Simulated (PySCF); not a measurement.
SMILES CC([SiH2]C[SiH3])=O (C₃H₁₀OSi₂) (GFN2-xTB optimised geometry):

```
16

C      2.181    -0.710     0.000
C      0.675    -0.710     0.000
O      0.037    -1.738     0.003
Si    -0.202     1.006     0.000
C     -2.068     0.714    -0.006
Si    -2.757    -0.153    -1.559
H      2.578    -1.723     0.009
H      2.532    -0.182    -0.884
H      2.535    -0.166     0.873
H      0.271     1.738    -1.181
H      0.258     1.716     1.203
H     -2.330     0.110     0.863
H     -2.578     1.670     0.121
H     -4.215    -0.251    -1.422
H     -2.182    -1.481    -1.728
H     -2.455     0.681    -2.730
```

Computed with PySCF with PBE0/def2-TZVP.

Problem. What are the frontier orbital energies and the dipole moment?

Solution. HOMO-2 -9.21 eV, HOMO-1 -8.74 eV, HOMO -6.79 eV, LUMO -1.11 eV, LUMO+1 0.32 eV; dipole moment 2.22 D.

On the same geometry PySCF with PBE/def2-TZVP gives HOMO-2 -7.88 eV, HOMO-1 -7.49 eV, HOMO -5.36 eV, LUMO -2.25 eV, LUMO+1 -0.47 eV; dipole moment 2.07 D.

Meta-Löwdin charges at PBE0/def2-TZVP: C1 -0.40, C2 0.19, O3 -0.40, Si4 0.55, C5 -0.68, Si6 0.48, H7 0.14, H8 0.14, H9 0.14, H10 -0.09, H11 -0.09, H12 0.15, H13 0.14, H14 -0.09, H15 -0.08, H16 -0.10.
